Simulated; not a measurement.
Basis sets compared for V(OEt)4 (C₈H₂₀O₄V). The state is a doublet with charge 0. Geometry PBE-D4/def2-SVP. The program on 2 threads of AMD EPYC 7R13 on a shared host and a share (18 GiB) of an NVIDIA H100 80GB HBM3; times are rough, and most runs start from earlier orbitals.

```csv
atom,x (Å),y (Å),z (Å)
C1,0.719,-1.778,2.464
C2,-0.786,-1.931,2.667
C3,2.308,1.668,-0.532
C4,3.528,0.777,-0.323
C5,-1.956,1.949,0.558
C6,-1.458,3.167,-0.213
C7,-0.592,-1.822,-1.883
C8,-1.786,-2.027,-2.807
O9,1.060,-1.063,1.290
O10,1.159,0.915,-0.892
O11,-0.882,1.194,1.099
O12,-0.973,-1.041,-0.762
V13,0.103,-0.006,0.217
H14,1.202,-2.782,2.403
H15,1.173,-1.259,3.340
H16,-0.999,-2.517,3.585
H17,-1.272,-0.939,2.767
H18,-1.249,-2.453,1.805
H19,2.495,2.404,-1.348
H20,2.099,2.263,0.390
H21,4.415,1.384,-0.048
H22,3.335,0.043,0.486
H23,3.764,0.216,-1.250
H24,-2.578,1.299,-0.103
H25,-2.605,2.266,1.407
H26,-2.310,3.756,-0.609
H27,-0.855,3.826,0.445
H28,-0.820,2.855,-1.064
H29,0.242,-1.321,-2.432
H30,-0.204,-2.806,-1.527
H31,-1.504,-2.657,-3.676
H32,-2.616,-2.526,-2.267
H33,-2.157,-1.054,-3.187
```

Single mean-field runs in def2-TZVP are fitted with def2-universal-jkfit. Another isomer (doublet) lies 0.05 eV lower at PBE0-D4/def2-TZVP; other spin states weren't run for this one.

Binding counts from free atoms (C triplet, O triplet, V quartet, H doublet) in the same basis, without a counterpoise term.

| level | functions | energy (Eh) | HOMO (eV) | LUMO (eV) | binding per atom (eV) | wall time |
| --- | --- | --- | --- | --- | --- | --- |
| PBE-D4/def2-SVP | 299 | -1560.4293 | -3.54 | -2.53 | – | 6.5 s |
| PBE0-D4/def2-SVP | 299 | -1560.4637 | -6.33 | -1.88 | 4.22 | 6.5 s |

**Question.** Estimate the rows for PBE-D4/def2-TZVP (with forces), PBE0-D4/def2-TZVP.

**Answer.** 
| level | functions | energy (Eh) | HOMO (eV) | LUMO (eV) | binding per atom (eV) | wall time |
| --- | --- | --- | --- | --- | --- | --- |
| PBE-D4/def2-TZVP (with forces) | 537 | -1561.2498 | -3.63 | -2.62 | – | 4.6 s |
| PBE0-D4/def2-TZVP | 537 | -1561.2753 | -6.32 | -1.84 | – | 5.5 s |
